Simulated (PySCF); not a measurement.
In(H)(F)2(OH2) (F2H3InO), SMILES O.[F][InH][F] (of its parts, which are bonded in the computed structure), neutral, multiplicity 1. Atoms are numbered in the order given.

```xyz
7

In     0.4295     0.1786     0.0000
H      1.6389     1.3586     0.0000
F     -0.2279    -0.8485     1.5646
F     -0.2279    -0.8485    -1.5646
O     -1.8316     0.6331     0.0000
H     -1.9637     0.0480     0.7701
H     -1.9637     0.0480    -0.7701
```

Geometry: PBE0-D3(BJ)/def2-SVP. The def2 effective core potentials stand for the cores of In; spin–orbit coupling is left out.

Computed with ωB97X/def2-TZVP (PySCF).

ESP charges are fitted to the potential on shells at 1.4 to 2.0 van der Waals radii. Atomic charges (e):

```csv
atom,Mulliken,ESP fit,Löwdin
In1,___,1.07,0.40
H2,-0.03,-0.18,-0.07
F3,___,-0.52,-0.31
F4,___,-0.52,-0.31
O5,___,-0.68,-0.12
H6,0.37,0.42,0.20
H7,0.37,0.42,0.20
```

**Question.** Complete the blanks. (An estimate is asked for; the answer gives what the named calculation found.)

**Answer.** 
- In1, Mulliken: 0.93
- F3, Mulliken: -0.53
- F4, Mulliken: -0.53
- O5, Mulliken: -0.58
